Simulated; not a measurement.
`FBC(F)Cl` + `B[SiH2]N[SiH3]` → `FBN[SiH3]` + `B[SiH2]C(F)Cl`  (redistribution)

Calculated with an electronic-structure code (gas phase, PBE0-D4/def2-TZVP geometries, no zero-point term in ΔE). CBS: MP2 limit from def2 TZ/QZ plus the TZ coupled-cluster correction, frozen cores. Functionals use def2-TZVPP. B3LYP here is the variant with VWN-RPA as its local correlation; programs differ in this. Each species was taken in one conformer, which may not be the lowest.

Question: Is it downhill or uphill in electronic energy at CCSD(T)/CBS, and by how much? (Estimate.)

Answer: The calculation gave: Downhill: ΔE = -0.67 eV.

Question: What do these levels give: PBE0-D4, B3LYP-D4, ωB97M-V, B2PLYP, PBE, CCSD/def2-TZVPP, CCSD(T)/def2-TZVPP, MP2/def2-QZVPP, SCS-MP2/def2-QZVPP, HF/CBS(def2), MP2/CBS(def2), CCSD/CBS(def2)? (Best estimate.)

Answer: the program gave: PBE0-D4 -0.67, B3LYP-D4 -0.67, ωB97M-V -0.67, B2PLYP -0.66, PBE -0.69, CCSD/def2-TZVPP -0.65, CCSD(T)/def2-TZVPP -0.65, MP2/def2-QZVPP -0.66, SCS-MP2/def2-QZVPP -0.65, HF/CBS(def2) -0.62, MP2/CBS(def2) -0.66, CCSD/CBS(def2) -0.66 eV.

Largest T1 diagnostic among the species: 0.013.

Wall times of runs on species here (7 to 12 atoms): PBE0-D4/def2-TZVPP single point (4 runs), 1.6 to 3.2 s each; PBE0-D4/def2-TZVP vibrational analysis (3 runs), 58 s to 2.2 min each. They ran on 2 to 4 threads of Arm Neoverse V1 or Intel Xeon 6975P-C (where recorded). Some hosts were shared, and the program was a development build.
